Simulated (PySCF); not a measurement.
These 2 structures share the formula CH8GeN2. Theory: PySCF 2.14.0, PBE0-D3(BJ)/def2-SVP geometry optimisation, gas phase. Energies are electronic, without zero-point or thermal terms, for one conformer each. No frequencies were run at this level. Point groups hold within 0.08 Å.

Problem. Rank from lowest to highest electronic energy at this level (kcal/mol).
A. `[NH2:1][CH2:2][GeH2:3][NH2:4]` with H–N1–C2–Ge3 180° and 62°, N1–C2–Ge3–N4 -36°, C2–Ge3–N4–H 82° and -155°
B. `[CH3:1][NH:2][GeH2:3][NH2:4]` with C1–N2–Ge3–N4 49°, N2–Ge3–N4–H -155° and 76°

Solution. B (0.0), A (6.4).

| SMILES | E (Eh) | E rel (kcal/mol) | dipole (D) | point group | A, B, C (MHz) |
| --- | --- | --- | --- | --- | --- |
| C[NH][GeH2][NH2] | -2228.62416 | 0.0 | 1.37 | C1 | 8114, 3184, 2533 |
| N[CH2][GeH2][NH2] | -2228.61400 | 6.4 | 0.57 | C1 | 7202, 3499, 2552 |

Problem. How do the relative energies change in single points at B97-2/pcSseg-2 (no added dispersion term) on the same geometries?

Solution. 
```tsv
SMILES	PBE0-D3(BJ)/def2-SVP (kcal/mol)	B97-2/pcSseg-2 (kcal/mol)	shift
C[NH][GeH2][NH2]	0.0	0.0	0.0
N[CH2][GeH2][NH2]	6.4	6.5	+0.1
```

Each column counts from its own lowest isomer. The order is unchanged; the largest shift is 0.1 kcal/mol.

Wall times with 12 atoms in the input: B97-2/pcSseg-2 NMR shielding (2 runs), 67 to 92 s each; PBE0-D3(BJ)/def2-SVP geometry optimisation (2 runs), 99 s to 1.9 min each. They ran on one thread of Arm Neoverse N1 or Intel Xeon at 2.5 GHz. This isn't a like-for-like benchmark. The hosts were shared, so the times are rough.
